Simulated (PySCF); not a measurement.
CF, charge +1, singlet, at a GFN2-xTB geometry (a state made from the parent by changing its charge), atoms displaced at random by about 0.03 Å a coordinate; PBE0/6-31G, gradient by finite differences in PySCF.

Input for PySCF:
```python
from pyscf import gto, scf, dft

mol = gto.M(
    atom='''
C    -0.00799369   -0.05365573   -0.66842603
F    -0.05221074   -0.01364927    0.43300170
''',
    basis='6-31g',
    charge=1,
    verbose=4,
)

mf = dft.RKS(mol)
mf.xc = 'pbe0'
mf.conv_tol = 1e-11
mf.kernel()
scan, done = mf.as_scanner(), []
scan.scf_summary = {}
def energy(d):
    c = mol.atom_coords()
    c[0, 2] += d
    e = scan(mol.set_geom_(c, unit='Bohr', inplace=False))
    done.append(scan.converged)
    return e
h = 1e-5
fd = (energy(h) - energy(-h)) / (2 * h)
print('dE/dx =', fd)
```

What the program printed (banner, timings and long lists left out):

```
PySCF version 2.14.0

[INPUT] verbose = 4
[INPUT] num. atoms = 2
[INPUT] num. electrons = 14
[INPUT] charge = 1
[INPUT] spin (= nelec alpha-beta = 2S) = 0
[INPUT] symmetry False subgroup None
[INPUT] Mole.unit = angstrom
[INPUT] Symbol           X                Y                Z      unit          X                Y                Z       unit  Magmom
[INPUT]  1 C     -0.007993690000  -0.053655730000  -0.668426030000 AA   -0.015105884825  -0.101394634714  -1.263142131230 Bohr   0.0
[INPUT]  2 F     -0.052210740000  -0.013649270000   0.433001700000 AA   -0.098663999361  -0.025793382100   0.818254624471 Bohr   0.0

nuclear repulsion = 25.9061794319708
number of shells = 10
number of NR pGTOs = 44
number of NR cGTOs = 18
basis = 6-31g
ecp = {}

******** <class 'pyscf.dft.rks.RKS'> ********
method = RKS
initial guess = minao
damping factor = 0
level_shift factor = 0
DIIS = <class 'pyscf.scf.diis.CDIIS'>
diis_start_cycle = 1
diis_space = 8
diis_damp = 0
SCF conv_tol = 1e-11
SCF conv_tol_grad = None
SCF max_cycles = 50
direct_scf = True
direct_scf_tol = 1e-13
XC library pyscf.dft.libxc version 7.1.2
    S. Lehtola, C. Steigemann, M. J. T. Oliveira, and M. A. L. Marques,  SoftwareX 7, 1–5 (2018)
XC functionals = pbe0
    C. Adamo and V. Barone,  J. Chem. Phys. 110, 6158 (1999)
    M. Ernzerhof and G. E. Scuseria,  J. Chem. Phys. 110, 5029 (1999)
radial grids:
    Treutler-Ahlrichs [JCP 102, 346 (1995); DOI:10.1063/1.469408] (M4) radial grids

becke partition: Becke, JCP 88, 2547 (1988); DOI:10.1063/1.454033
pruning grids: <function nwchem_prune>
grids dens level: 3
symmetrized grids: False
atomic radii adjust function: <function treutler_atomic_radii_adjust>
small_rho_cutoff = 0
Set gradient conv threshold to 3.16228e-06
Initial guess from minao.
tot grids = 28384
init E= -138.066552239502
  HOMO = -0.377196464323934  LUMO = -0.0668191202712146  gap/eV = 8.44580
cycle= 1 E= -137.165121909776  delta_E= 0.901  |g|= 0.391  |ddm|= 1.59
  HOMO = -0.881768407222545  LUMO = -0.533412560931454  gap/eV = 9.47925
cycle= 2 E= -137.166672273986  delta_E= -0.00155  |g|= 0.485  |ddm|= 0.742
  HOMO = -0.819587296179543  LUMO = -0.488826935140751  gap/eV = 9.00045
cycle= 3 E= -137.205438689127  delta_E= -0.0388  |g|= 0.173  |ddm|= 0.353
  HOMO = -0.801951606255669  LUMO = -0.463955500099944  gap/eV = 9.19734
cycle= 4 E= -137.209833084496  delta_E= -0.00439  |g|= 0.00856  |ddm|= 0.0753
  HOMO = -0.803901924051046  LUMO = -0.463844832001686  gap/eV = 9.25342
cycle= 5 E= -137.209849547877  delta_E= -1.65e-05  |g|= 0.00059  |ddm|= 0.00887
  HOMO = -0.803718022590873  LUMO = -0.463686327424663  gap/eV = 9.25273
cycle= 6 E= -137.209849617947  delta_E= -7.01e-08  |g|= 1.15e-05  |ddm|= 0.000535
  HOMO = -0.80372106504751  LUMO = -0.463690210395957  gap/eV = 9.25271
cycle= 7 E= -137.209849617975  delta_E= -2.79e-11  |g|= 2.99e-07  |ddm|= 1.33e-05
  HOMO = -0.803721135188161  LUMO = -0.463690271179498  gap/eV = 9.25271
cycle= 8 E= -137.209849617975  delta_E= -2.27e-13  |g|= 2.16e-08  |ddm|= 4.94e-07
  HOMO = -0.803721133950505  LUMO = -0.463690269752159  gap/eV = 9.25271
Extra cycle  E= -137.209849617975  delta_E= 5.68e-14  |g|= 3.41e-08  |ddm|= 3.21e-08
converged SCF energy = -137.209849617975
Create scanner for <class 'pyscf.dft.rks.RKS'>

WARN: Mole.unit (angstrom) is changed to Bohr

New geometry
   1 C     -0.007993690000  -0.053655730000  -0.668420738228 AA   -0.015105884825  -0.101394634714  -1.263132131230 Bohr
   2 F     -0.052210740000  -0.013649270000   0.433001700000 AA   -0.098663999361  -0.025793382100   0.818254624471 Bohr

******** <class 'pyscf.scf.hf.RKS_Scanner'> ********
method = RKS_Scanner
initial guess = minao
damping factor = 0
level_shift factor = 0
DIIS = <class 'pyscf.scf.diis.CDIIS'>
diis_start_cycle = 1
diis_space = 8
diis_damp = 0
SCF conv_tol = 1e-11
SCF conv_tol_grad = None
SCF max_cycles = 50
direct_scf = True
direct_scf_tol = 1e-13
XC library pyscf.dft.libxc version 7.1.2
    S. Lehtola, C. Steigemann, M. J. T. Oliveira, and M. A. L. Marques,  SoftwareX 7, 1–5 (2018)
XC functionals = pbe0
    C. Adamo and V. Barone,  J. Chem. Phys. 110, 6158 (1999)
    M. Ernzerhof and G. E. Scuseria,  J. Chem. Phys. 110, 5029 (1999)
radial grids:
    Treutler-Ahlrichs [JCP 102, 346 (1995); DOI:10.1063/1.469408] (M4) radial grids

becke partition: Becke, JCP 88, 2547 (1988); DOI:10.1063/1.454033
pruning grids: <function nwchem_prune>
grids dens level: 3
symmetrized grids: False
atomic radii adjust function: <function treutler_atomic_radii_adjust>
small_rho_cutoff = 0
Set gradient conv threshold to 3.16228e-06
tot grids = 28384
init E= -137.209856700201
  HOMO = -0.803719227582181  LUMO = -0.463686605706512  gap/eV = 9.25276
cycle= 1 E= -137.209847575871  delta_E= 9.12e-06  |g|= 8.74e-06  |ddm|= 1.71e-05
  HOMO = -0.803719663655256  LUMO = -0.463688348099895  gap/eV = 9.25272
cycle= 2 E= -137.209847575841  delta_E= 3.02e-11  |g|= 1.64e-05  |ddm|= 1.37e-05
  HOMO = -0.803720376570836  LUMO = -0.463688512986112  gap/eV = 9.25274
cycle= 3 E= -137.209847575885  delta_E= -4.4e-11  |g|= 1.81e-07  |ddm|= 8e-06
  HOMO = -0.803720398011079  LUMO = -0.463688472625704  gap/eV = 9.25274
cycle= 4 E= -137.209847575885  delta_E= -1.14e-13  |g|= 4.51e-09  |ddm|= 1.48e-07
  HOMO = -0.803720398587639  LUMO = -0.46368847214833  gap/eV = 9.25274
Extra cycle  E= -137.209847575885  delta_E= 8.53e-14  |g|= 5.77e-09  |ddm|= 6.58e-09
converged SCF energy = -137.209847575885

WARN: Mole.unit (angstrom) is changed to Bohr

New geometry
   1 C     -0.007993690000  -0.053655730000  -0.668431321772 AA   -0.015105884825  -0.101394634714  -1.263152131230 Bohr
   2 F     -0.052210740000  -0.013649270000   0.433001700000 AA   -0.098663999361  -0.025793382100   0.818254624471 Bohr

******** <class 'pyscf.scf.hf.RKS_Scanner'> ********
method = RKS_Scanner
initial guess = minao
damping factor = 0
level_shift factor = 0
DIIS = <class 'pyscf.scf.diis.CDIIS'>
diis_start_cycle = 1
diis_space = 8
diis_damp = 0
SCF conv_tol = 1e-11
SCF conv_tol_grad = None
SCF max_cycles = 50
direct_scf = True
direct_scf_tol = 1e-13
XC library pyscf.dft.libxc version 7.1.2
    S. Lehtola, C. Steigemann, M. J. T. Oliveira, and M. A. L. Marques,  SoftwareX 7, 1–5 (2018)
XC functionals = pbe0
    C. Adamo and V. Barone,  J. Chem. Phys. 110, 6158 (1999)
    M. Ernzerhof and G. E. Scuseria,  J. Chem. Phys. 110, 5029 (1999)
radial grids:
    Treutler-Ahlrichs [JCP 102, 346 (1995); DOI:10.1063/1.469408] (M4) radial grids

becke partition: Becke, JCP 88, 2547 (1988); DOI:10.1063/1.454033
pruning grids: <function nwchem_prune>
grids dens level: 3
symmetrized grids: False
atomic radii adjust function: <function treutler_atomic_radii_adjust>
small_rho_cutoff = 0
Set gradient conv threshold to 3.16228e-06
tot grids = 28384
init E= -137.209833411404
  HOMO = -0.803724219157711  LUMO = -0.463695802593917  gap/eV = 9.25264
cycle= 1 E= -137.209851659873  delta_E= -1.82e-05  |g|= 1.74e-05  |ddm|= 3.42e-05
  HOMO = -0.803723332538298  LUMO = -0.463692313930528  gap/eV = 9.25272
cycle= 2 E= -137.209851659754  delta_E= 1.19e-10  |g|= 3.27e-05  |ddm|= 2.73e-05
  HOMO = -0.803721916023532  LUMO = -0.463691986642284  gap/eV = 9.25269
cycle= 3 E= -137.209851659928  delta_E= -1.74e-10  |g|= 3.6e-07  |ddm|= 1.59e-05
  HOMO = -0.803721873250384  LUMO = -0.463692067396506  gap/eV = 9.25268
cycle= 4 E= -137.209851659928  delta_E= -5.68e-14  |g|= 9.02e-09  |ddm|= 2.95e-07
  HOMO = -0.803721872092153  LUMO = -0.46369206834846  gap/eV = 9.25268
Extra cycle  E= -137.209851659928  delta_E=    0  |g|= 1.16e-08  |ddm|= 1.32e-08
converged SCF energy = -137.209851659928
dE/dx = 0.20420211512828243
```
